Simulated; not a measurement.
`OB(F)[NH][AlH2]` + `C[B-]1(F)OC(C(F)(F)F)=CC(C(F)(F)F)=[O+]1` → `O[B-]1(F)OC(C(F)(F)F)=CC(C(F)(F)F)=[O+]1` + `CB(F)[NH][AlH2]`  (redistribution)

Computed with an electronic-structure code on PBE0-D4/def2-TZVP structures; ΔE is electronic, products minus reactants. CCSD(T)/CBS is the MP2 limit (def2-TZVPP, def2-QZVPP) plus CCSD(T) − MP2 in def2-TZVPP, frozen cores. DFT in def2-TZVPP. HSE06 is defined as in plane-wave codes. One conformer a species, not always the lowest. Close contacts that the SMILES don't draw, and that count in the energies: Al···F 2.01 Å in `CB(F)[NH][AlH2]`.

```tsv
level	ΔE (eV)
r2SCAN-D4	0.09
BHLYP-D4	0.18
r2SCANh	0.10
HSE06	0.13
```

(1) What does CCSD(T)/CBS give? (An estimate is asked.)

Largest T1 diagnostic among the species: 0.015.

Results:

(1) Computed: +0.13 eV. The listed levels differ from it by -0.04, 0.05, -0.03, 0.00 eV.

Leaving LDA and LC-ωPBE aside and taking each functional with its dispersion term where it has one, the values spread over 0.09 eV, from r2SCAN-D4 to BHLYP-D4. LDA lies −0.09 eV from PBE without D4. In def2-TZVPP, CCSD(T) changes the Hartree–Fock value by −0.11 eV (the triples alone add −0.02 eV) and MP2 changes it by −0.10 eV.

CCSD(T)/CBS has its own doubt, a few kJ/mol and more with outer-core shells, so smaller differences from it don't rank the levels.

Wall-clock times of runs on species here (9 to 20 atoms): BHLYP-D4/def2-TZVPP single point (4 runs), 2.1 to 4.6 s each on 2 to 11 threads, plus one NVIDIA H100 GPU for 2 of the runs; PBE0-D4/def2-TZVP vibrational analysis (2 runs), 1.7 to 2.8 min each on 2 to 4 threads. They ran on various AMD EPYC and Arm Neoverse processors. The hosts were shared with other jobs. The program was a development build.
